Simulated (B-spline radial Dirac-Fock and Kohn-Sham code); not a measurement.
Subshell photoionisation cross sections of Hs⁷⁺ against photon energy

System: Hs⁷⁺ in the configuration [Rn] 5f14 6d1 (predicted ground configuration).

These are calculated numbers from a B-spline atomic structure program; the model is the independent-particle Dirac-Slater model, thresholds from Dirac-Fock. Values are in kb; a dash marks an energy below the computed threshold.

```
hν (eV)     2s      3s       4s     4d3/2        6s
    790      –       –        –         –      8.40
   1220      –       –        –         –      4.43
   1320      –       –        –         –      3.95
   1670      –       –        –       161      2.78
   2560      –       –        –      98.4      1.44
   3310      –       –     9.97      64.7     0.966
   3440      –       –     9.50      60.3     0.909
   5320      –       –     5.30      24.9     0.446
   6080      –       –     4.39      18.4     0.356
   8290      –       –     2.72      8.66     0.210
  26600      –    1.14    0.351     0.301    0.0250
  49400   1.33   0.345    0.101    0.0391   0.00711
  50500   1.28   0.330   0.0969    0.0362   0.00679
  51700   1.22   0.314   0.0922    0.0335   0.00646
  58600  0.961   0.242   0.0708    0.0218   0.00495
  74900  0.585   0.144   0.0417   0.00930   0.00291
  78100  0.537   0.131   0.0381   0.00804   0.00265
 158000  0.115  0.0271  0.00779  0.000679  0.000541
```

At 158000 eV the multipoles beyond E1 give 12.1 % of 2s, 13.8 % of 3s, 14.2 % of 4s, 63.9 % of 4d3/2, 14.4 % of 6s.

Run: 8.3 s of CPU time on 1 thread of Neoverse-V1 (shared host), peak memory 0.44 GiB.
